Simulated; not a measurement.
Reaction (formal exchange of groups at the Sn–Cl bond): `[Cl][SnH]([Cl])[Cl]` + `C/C=C/Br` → `[Cl][SnH]([Cl])[Br]` + `C/C=C/Cl`

Gas-phase electronic energies from the program, PBE0-D4/def2-TZVP geometries. CCSD(T)/CBS adds triple-zeta CCSD(T) − MP2 to the extrapolated MP2 energy (def2 sets, frozen cores). Double bonds are as drawn, so ΔE can hold a change between cis and trans. DFT in def2-TZVPP. Elements past krypton have def2 core potentials. For Br, Sn outer-core shells are correlated without core-valence functions, which leaves a few kJ/mol of doubt a bond. Scalar relativity is left out up to krypton.

Question: Is it downhill or uphill in electronic energy at CCSD(T)/CBS, and by how much? (Estimate.)

Answer: Computed: Downhill: ΔE = -10.1 kJ/mol.

Question: What do these levels give: PBE-D4, ωB97X-V, PBE, HF/def2-TZVPP, MP2/def2-TZVPP, CCSD/CBS(def2)? (Estimate.)

Answer: Computed: PBE-D4 -10.9, ωB97X-V -9.1, PBE -10.8, HF/def2-TZVPP -10.7, MP2/def2-TZVPP -5.0, CCSD/CBS(def2) -10.6 kJ/mol.

Largest T1 diagnostic among the species: 0.011.

In def2-TZVPP, CCSD(T) changes the Hartree–Fock value by +5.5 kJ/mol (the triples alone add +0.5 kJ/mol) and MP2 changes it by +5.7 kJ/mol.

Wall-clock times of runs on species here: PBE0-D4/def2-TZVP vibrational analysis (3 runs), 36 to 54 s each. They ran on 2 to 4 threads of various AMD EPYC, Arm Neoverse and Intel Xeon processors, plus one NVIDIA H100 GPU for one of the runs. Shared hosts and GPUs; development build.
